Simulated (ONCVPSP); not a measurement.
neptunium (Np): ONCV pseudisation with PBE, fully relativistic reference atom.

- Element: neptunium (Np)
- Generator: ONCVPSP 4.0.1
- Type: optimised norm-conserving Vanderbilt (ONCV)
- Functional: PBE
- Relativity: fully relativistic
- Frozen core: [Xe] 4f14 5d10
- Valence charge: 15
- Reference configuration: 5f4 6s2 6p6 6d1 (charge +2)
- Partial waves: 6s: rc 1.60 bohr, ncon 4, nbas 9, qcut 3.9 1/bohr, 2 projectors, debl 0.8 Ha; 6p: rc 0.75 bohr, ncon 4, nbas 8, qcut 10 1/bohr, 2 projectors, debl 2.7 Ha; 6d: rc 3.90 bohr, ncon 5, nbas 9, qcut 4.4 1/bohr, 2 projectors, debl 3.5 Ha; 5f: rc 1.50 bohr, ncon 4, nbas 9, qcut 9.9 1/bohr, 1 projector
- Local potential: polynomial inside 0.55 bohr (lpopt 3, dvloc0 0 Ha)
- Core correction: Teter function fitted to the true core (icmod 2), fcfact 0.5

Open shells are filled in proportion to 2j + 1.

All-electron outer shells of the reference configuration (PBE, scalar-relativistic, ld1.x):

```csv
shell,level (eV),outermost node (bohr),outermost maximum (bohr)
6s,-63.28,0.76,1.32
6p,-37.26,0.87,1.58
5f,-17.51,0.43,1.02
6d,-14.31,1.04,2.24
```

Does the generator finish with these settings?

No. ONCVPSP 4.0.1 stopped with "oncvpsp_r: lschvkbb convergence ERROR, n= 2 l= 1": the bound-state solver with the separable projectors failed. The 6p radius of 0.75 bohr lies inside the outermost node of the all-electron wave at 0.87 bohr.

The ONCVPSP run behind this lasted 3.4 s of wall time on one thread (processor not recorded).
